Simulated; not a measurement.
Values are calculated unless marked as measured or tabulated.
Species: the mendelevium ion Md4+. Configuration: [Rn] 5f11. Level of theory: Dirac Kohn-Sham, LDA (Slater exchange, Perdew-Wang correlation), spin-unpolarised, spherical densities, finite nucleus; open shells fill j = l - 1/2 first; Fermi nuclear charge, rms radius 5.89 fm (estimated from 0.836 A^(1/3) + 0.57 fm) (a radial shooting solver on a logarithmic mesh with Libxc functionals).

Radial electron density D(r) = 4 pi r^2 rho(r):

| r (bohr) | D(r) (e/bohr) |
|---|---|
| 0.0004963 | 16.15 |
| 0.0005778 | 19.67 |
| 0.0006726 | 23.87 |
| 0.000783 | 28.83 |
| 0.0009116 | 34.66 |
| 0.001053 | 41.07 |
| 0.001226 | 48.87 |
| 0.001427 | 57.77 |
| 0.001661 | 67.81 |
| 0.001934 | 78.94 |
| 0.002251 | 91.04 |
| 0.002621 | 103.9 |
| 0.003051 | 117.1 |
| 0.003552 | 130.1 |
| 0.004102 | 141.7 |
| 0.004775 | 152.3 |
| 0.005559 | 160.4 |
| 0.006472 | 165.3 |
| 0.007534 | 166.4 |
| 0.008771 | 163.8 |
| 0.01021 | 158.2 |
| 0.01189 | 151.4 |
| 0.01384 | 145.6 |
| 0.01598 | 143.7 |
| 0.01861 | 147.5 |
| 0.02166 | 158.0 |
| 0.02521 | 173.3 |
| 0.02935 | 189.0 |
| 0.03417 | 198.8 |
| 0.03978 | 198.2 |
| 0.04631 | 187.2 |
| 0.05392 | 172.2 |
| 0.06227 | 163.6 |
| 0.07249 | 167.9 |
| 0.08439 | 183.6 |
| 0.09824 | 197.3 |
| 0.1144 | 193.7 |
| 0.1331 | 170.0 |
| 0.155 | 141.7 |
| 0.1804 | 129.7 |
| 0.2101 | 138.3 |
| 0.2426 | 148.8 |
| 0.2824 | 141.1 |
| 0.3288 | 111.5 |
| 0.3828 | 78.04 |
| 0.4456 | 58.49 |
| 0.5188 | 53.74 |
| 0.6039 | 52.56 |
| 0.7031 | 46.86 |
| 0.8185 | 37.43 |
| 0.9452 | 28.76 |
| 1.1 | 21.58 |
| 1.281 | 15.83 |
| 1.491 | 10.74 |
| 1.736 | 6.404 |
| 2.021 | 3.223 |
| 2.353 | 1.326 |
| 2.739 | 0.4312 |
| 3.189 | 0.1069 |
| 3.683 | 0.02138 |
| 4.287 | 0.002762 |
| 4.991 | 0.0002375 |

D(r) has 4 maxima, at r = 0.00730, 0.0367, 0.104, 0.250 bohr, and minima at 0.0157, 0.0643, 0.180 bohr, inside which lie 2.13, 10.76, 30.25 electrons.

Timing: the run behind this took 0.25 s of wall time on one thread (processor not recorded).
